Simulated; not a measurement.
The numbers below are computed, except where a source is named.
Initial-state core-level shifts of neutral radium when its valence configuration changes from [Rn] 7s2. Code: a radial shooting solver on a logarithmic mesh with Libxc functionals. Model: scalar-relativistic Kohn-Sham, PBE, spin-unpolarised, spherical densities, finite nucleus; Fermi nuclear charge, rms radius 5.7211 fm. Shifts are changes of the shell-averaged eigenvalues in eV (positive: less bound); the change of the density at the nucleus, which sets a Mossbauer isomer shift, is in e/bohr^3, on a base of 4.848e+06.

valence	2s	3s	3d	5d	density at nucleus
5f1 7s1	-3.200	-3.188	-3.189	-3.168	-58.9
7p2	-2.693	-2.697	-2.697	-2.671	-157.3
6d1 7s1	+0.451	+0.449	+0.451	+0.461	-86.3
6d2	+0.702	+0.697	+0.701	+0.725	-165.4
6d0.5 7s1.5	+0.254	+0.252	+0.253	+0.258	-44.3
7s1 7p1	-1.407	-1.408	-1.408	-1.396	-72.9
7s1.5 7p0.5	-0.721	-0.722	-0.722	-0.716	-34.7
5f0.5 7s1.5	-2.157	-2.157	-2.157	-2.147	-20.3
5f2	-3.197	-3.124	-3.128	-3.098	-168.7

Cost: 10 timed runs behind this took 0.18 to 0.43 s of wall time each (median 0.19 s), on one thread (processor not recorded).
